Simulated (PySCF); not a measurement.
Lr(III) with different ligands

Computed with PySCF 2.14.0, PBE0, def2-SVP on the ligands, density fitting, scalar-relativistic core potentials, no spin-orbit coupling, vacuum. The metal has Stuttgart RSC 1997 with ECP60. Each complex is relaxed within the symmetry of a template of the same shape. Distances are means of the shortest metal–ligand contacts, charges and spins Mulliken's; removal energies are rigid, with the ligand's formal charge and no counterpoise, so too large; for an anion taken off a cation in vacuum most of it is the attraction of opposite charges, and multiply charged cations can part far more cheaply with an electron moved from ligand to metal.

**Question.** Order these by the energy to remove one first-named ligand, lowest first.
A. [LrF2]+
B. [Lr(OH)2]+
C. [LrCl2]+
D. [LrH2]+

**Answer.** C (15.48), D (16.41), A (18.28), B (18.34).

**Question.** What else do they give?

**Answer.** 
| complex | point group | M–first ligand (Å) | charge on M (e) | HOMO–LUMO gap (eV) | removal of one first-named ligand (eV) | strongest infrared band, degenerate modes summed (cm⁻¹) | unstable modes (below −25 cm⁻¹) |
| --- | --- | --- | --- | --- | --- | --- | --- |
| [LrCl2]+ | C2v | 2.340 | 1.22 | 5.18 | 15.48 | 390 | 0 |
| [Lr(OH)2]+ | C2v | 1.933 | 1.35 | 5.86 | 18.34 | – | 0 |
| [LrH2]+ | C2v | 1.865 | 1.23 | 4.84 | 16.41 | 1725 | 0 |
| [LrF2]+ | C2v | 1.925 | 1.61 | 7.17 | 18.28 | 657 | 0 |

One start shape was tried for each, so a minimum needn't be the lowest isomer.

Cost: 16 timed runs behind this (inputs of 3 to 5 atoms) needed 0.7 s to 1.8 min of wall time each (median 21 s), on 2 threads of various Arm Neoverse and Intel Xeon processors. The hosts were shared with other jobs, which can slow a run.
